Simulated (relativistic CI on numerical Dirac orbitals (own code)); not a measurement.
Line list: Electric-dipole lines, Hs10+

Method of calculation: Dirac-Coulomb-Breit CI, KLI orbitals optimised for each configuration, model QED, unscaled Slater integrals (own radial code, finite nucleus).

Configuration list (outside the closed core [Xe] 4f14 5d10): 5f¹²6s²6p⁶, 5f¹⁴6s²6p⁴, 5f¹³6s²6p⁵, 5f¹²6s²6p⁵6d, 5f¹⁴6s6p⁵, 5f¹³6s²6p⁴6d, 5f¹⁴6p⁶, 5f¹³6s6p⁶, 5f¹³6s²6p⁴7s, 5f¹¹6s²6p⁶6d, 5f¹²6s²6p⁵6f, 5f¹²6s6p⁶6d, 5f¹³6s²6p⁴7p, 5f¹²6s²6p⁵7s, 5f¹³6s6p⁵6d, 5f¹³6p⁶7s. Levels of other configurations are missing.

```
λ vac (nm)               Lower                    Upper   A (s⁻¹)  log gf  S velocity/length
    19.433  5f¹⁴6s²6p⁴ ³P2 [1]  5f¹³6s²6p⁴6d ³D°3 [120]  4.25e+10    0.23               0.89
    20.093  5f¹⁴6s²6p⁴ ³P2 [1]   5f¹³6s²6p⁴6d ³S°1 [97]  4.91e+10   -0.05               0.76
    20.515  5f¹⁴6s²6p⁴ ³P2 [1]   5f¹³6s²6p⁴6d ³P°2 [90]  2.93e+10   -0.03               0.85
    20.555  5f¹⁴6s²6p⁴ ³P2 [1]   5f¹³6s²6p⁴6d ³D°3 [89]  3.17e+10    0.15               0.97
    22.417  5f¹³6s²6p⁵ ¹F3 [4]  5f¹³6s²6p⁴6d ¹F°3 [125]  3.62e+10    0.28               0.63
    22.616  5f¹³6s²6p⁵ ³F4 [3]  5f¹³6s²6p⁴6d ³G°5 [122]  2.46e+10    0.32               0.71
    22.778  5f¹³6s²6p⁵ ³F4 [3]  5f¹³6s²6p⁴6d ³D°3 [120]  2.40e+10    0.12               0.53
    22.827  5f¹³6s²6p⁵ ³G5 [5]  5f¹³6s²6p⁴6d ³G°5 [122]  3.70e+10    0.50               0.54
    22.879  5f¹³6s²6p⁵ ³F4 [3]  5f¹³6s²6p⁴6d ³F°4 [118]  3.01e+10    0.33               0.63
    22.910  5f¹³6s²6p⁵ ¹F3 [4]  5f¹³6s²6p⁴6d ³F°4 [118]  4.96e+10    0.55               0.64
    22.963  5f¹³6s²6p⁵ ³F2 [8]  5f¹³6s²6p⁴6d ³F°3 [168]  5.46e+10    0.48               0.63
    22.995  5f¹³6s²6p⁵ ³G5 [5]  5f¹³6s²6p⁴6d ³H°6 [119]  8.86e+10    0.96               0.68
    23.050  5f¹³6s²6p⁵ ³F4 [3]  5f¹³6s²6p⁴6d ³G°5 [112]  3.46e+10    0.48               0.60
    23.086  5f¹³6s²6p⁵ ³G4 [9]  5f¹³6s²6p⁴6d ³H°5 [181]  6.82e+10    0.78               0.68
    23.094  5f¹³6s²6p⁵ ³G4 [9]  5f¹³6s²6p⁴6d ³G°4 [180]  4.46e+10    0.51               0.53
    23.166  5f¹³6s²6p⁵ ³F3 [7]  5f¹³6s²6p⁴6d ³G°4 [151]  6.01e+10    0.64               0.62
    23.358  5f¹³6s²6p⁵ ¹D2 [6]  5f¹³6s²6p⁴6d ¹D°2 [126]  7.11e+10    0.46               0.59
    23.385  5f¹³6s²6p⁵ ¹F3 [4]  5f¹³6s²6p⁴6d ³D°2 [106]  3.78e+10    0.19               0.56
    23.419  5f¹³6s²6p⁵ ¹D2 [6]  5f¹³6s²6p⁴6d ¹F°3 [125]  3.37e+10    0.29               0.59
    23.613  5f¹³6s²6p⁵ ³F4 [3]  5f¹³6s²6p⁴6d ³G°5 [101]  1.58e+10    0.16               0.61
```

Terms are leading LS components. Brackets give the number of a level in order of energy, since labels repeat. The list gives strong lines, with weight on those to low levels, among the lowest 200 of 2953 levels, so that lines to higher ones, which can be the strongest, are missing. Levels whose partners in the same complex of configurations lie outside the list can be far off, and so can their lines. Rates are taken at the computed energies, electric ones in the length gauge. A velocity-to-length ratio far from 1 marks an uncertain rate.

At this charge transitions that keep the count of f electrons are usually good to a few per cent. Terms inside the open d or f shell come out 10 to 20 % too wide with unscaled integrals. Levels and lines within the n = 5 or 6 shells can be off by up to 10 % or somewhat more, and those that change n by about 2 %, since core polarisation is missing. Levels that differ in their count of f electrons can be misplaced by several ten thousand cm⁻¹, since the correlation energy of f electrons is missing or only estimated; rates across such gaps can be off by orders of magnitude. The computed lowest level isn't the tabulated ground level, which NIST ASD gives as 5f12 3H6; for such ions that label comes from theory and may be the wrong one.

LS names give the leading component of a level, which can be under half, so a name can repeat, a term be missing and a line seem to break the LS rules.

The run behind this took 2.2 s on one thread (processor not recorded).
